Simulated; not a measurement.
Reactions of `CS[CH2][ZnH]`.

Program: an electronic-structure code. Geometries: PBE0-D4/def2-TZVP. ΔE: electronic, gas phase. CCSD(T)/CBS is the MP2 limit (def2-TZVPP, def2-QZVPP) plus CCSD(T) − MP2 in def2-TZVPP, frozen cores. This one scheme is used for every species. Functionals use def2-TZVPP. def2 core potentials past Kr. For Mg, Sn outer-core shells are correlated without core-valence functions, which leaves a few kJ/mol of doubt a bond. Scalar relativity is left out up to krypton. One conformer a species, not always the lowest.

```
                                                                      reaction  ωB97M-V (eV)  HF/CBS(def2) (eV)  MP2/CBS(def2) (eV)  B2PLYP (eV)  CCSD(T)/CBS(def2) (eV)
`CS[CH2][ZnH]` + `C[O][SnH]([NH2])[F]` → `C[NH][SnH]([F])[O]C` + `S[CH2][ZnH]`          0.44               0.36                0.49         0.43                    0.43
                                  `CS[CH2][ZnH]` + H₂S → `S[CH2][ZnH]` + CH₃SH          0.11               0.02                0.14         0.09                    0.12
                                  `CS[CH2][ZnH]` + H–F → `F[CH2][ZnH]` + CH₃SH          0.63               0.41                0.95         0.61                    0.79
              `CS[CH2][ZnH]` + `C[O][Mg][OH]` → `C[O][Mg][O]C` + `S[CH2][ZnH]`          0.56               0.36                0.68         0.52                    0.59
                                   `CS[CH2][ZnH]` + `BS` → `B[S][ZnH]` + `CSC`         -1.16              -1.36               -1.18        -1.16                   -1.18
                        `CS[CH2][ZnH]` + fluoromethane → `F[CH2][ZnH]` + `CSC`          0.16               0.14                0.26         0.17                    0.22
```

Largest T1 diagnostic: 0.017, for `B[S][ZnH]`.

Wall-clock times of runs on species here (2 to 14 atoms): CCSD(T)/def2-TZVPP single point (10 runs), 0.25 s to 3.1 min each on 2 to 4 threads, plus one NVIDIA H100 GPU for 2 of the runs; PBE0-D4/def2-TZVP vibrational analysis (13 runs), 1.2 s to 1.9 min each on 2 to 4 threads. They ran on various AMD EPYC, Arm Neoverse and Intel Xeon processors (where recorded). Some hosts and some GPUs were shared with other jobs. The program was a development build.
